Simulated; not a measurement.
Values are calculated unless marked as measured or tabulated.
Mg IV, configuration 1s1 2s2 2p5 3s1 (not the ground configuration). Code: a radial shooting solver on a logarithmic mesh with Libxc functionals. Model: Dirac Kohn-Sham, OLYP, spin-unpolarised, spherical densities, point nucleus; open shells are shared between the two j in proportion to 2j + 1.

Unscreened Slater integrals over Kohn-Sham orbitals (hartree). Large and small components are both included.

| integral | value |
|---|---|
| F0(3s1/2,3s1/2) | 0.45451 |
| F0(3s1/2,2p3/2) | 0.60049 |
| G1(3s1/2,2p3/2) | 0.047725 |
| F0(3s1/2,2p1/2) | 0.60068 |
| G1(3s1/2,2p1/2) | 0.047716 |
| F0(3s1/2,2s1/2) | 0.59429 |
| G0(3s1/2,2s1/2) | 0.038228 |
| F0(2p3/2,2p3/2) | 1.6088 |
| F2(2p3/2,2p3/2) | 0.74490 |
| F0(2p3/2,2p1/2) | 1.6113 |
| G2(2p3/2,2p1/2) | 0.74513 |
| F0(2p3/2,2s1/2) | 1.5143 |
| G1(2p3/2,2s1/2) | 0.89246 |
| F0(2p1/2,2p1/2) | 1.6137 |
| F0(2p1/2,2s1/2) | 1.5162 |
| G1(2p1/2,2s1/2) | 0.89226 |
| F0(2s1/2,2s1/2) | 1.4519 |

Timing: the calculation behind this took 0.05 s of wall time on one thread of Arm Neoverse V2. The host was shared, so the time is rough.
